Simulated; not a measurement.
Results of a calculation; reference values are marked as such.
Bh14+, configuration [Hg] 5f(5/2: 6, 7/2: 5) 6p(1/2: 2, 3/2: 0) (not the ground configuration). Level of theory: Dirac Kohn-Sham, PBE, spin-unpolarised, spherical densities, finite nucleus; Fermi nuclear charge, rms radius 5.97 fm (estimated from 0.836 A^(1/3) + 0.57 fm) (a radial shooting solver on a logarithmic mesh with Libxc functionals).

Unscreened Slater integrals over Kohn-Sham orbitals (hartree). Large and small components are both included. Empty in this configuration: 6p3/2.

integral,value
"F0(5f7/2,5f7/2)",1.1790
"F2(5f7/2,5f7/2)",0.60868
"F4(5f7/2,5f7/2)",0.40855
"F6(5f7/2,5f7/2)",0.30465
"F0(5f7/2,5f5/2)",1.1894
"F2(5f7/2,5f5/2)",0.61341
"F4(5f7/2,5f5/2)",0.41162
"G2(5f7/2,5f5/2)",0.61177
"G4(5f7/2,5f5/2)",0.41069
"G6(5f7/2,5f5/2)",0.30625
"F0(5f7/2,6p1/2)",0.97228
"G4(5f7/2,6p1/2)",0.21141
"F0(5f7/2,6s1/2)",1.0073
"G3(5f7/2,6s1/2)",0.26964
"F0(5f7/2,6p3/2)",0.87973
"F2(5f7/2,6p3/2)",0.36858
"G2(5f7/2,6p3/2)",0.16497
"G4(5f7/2,6p3/2)",0.13733
"F0(5f5/2,5f5/2)",1.2002
"F2(5f5/2,5f5/2)",0.61871
"F4(5f5/2,5f5/2)",0.41521
"F0(5f5/2,6p1/2)",0.97714
"G2(5f5/2,6p1/2)",0.26210
"F0(5f5/2,6s1/2)",1.0128
"G3(5f5/2,6s1/2)",0.26099
"F0(5f5/2,6p3/2)",0.88327
"F2(5f5/2,6p3/2)",0.36442
"G2(5f5/2,6p3/2)",0.15716
"G4(5f5/2,6p3/2)",0.13195
"F0(6p1/2,6p1/2)",0.87017
"F0(6p1/2,6s1/2)",0.89181
"G1(6p1/2,6s1/2)",0.62330
"F0(6p1/2,6p3/2)",0.80752
"G2(6p1/2,6p3/2)",0.39539
"F0(6s1/2,6s1/2)",0.91586
"F0(6s1/2,6p3/2)",0.82305
"G1(6s1/2,6p3/2)",0.47126
"F0(6p3/2,6p3/2)",0.76148
"F2(6p3/2,6p3/2)",0.42115

The calculation behind this took 0.17 s of wall time on one thread (processor not recorded).
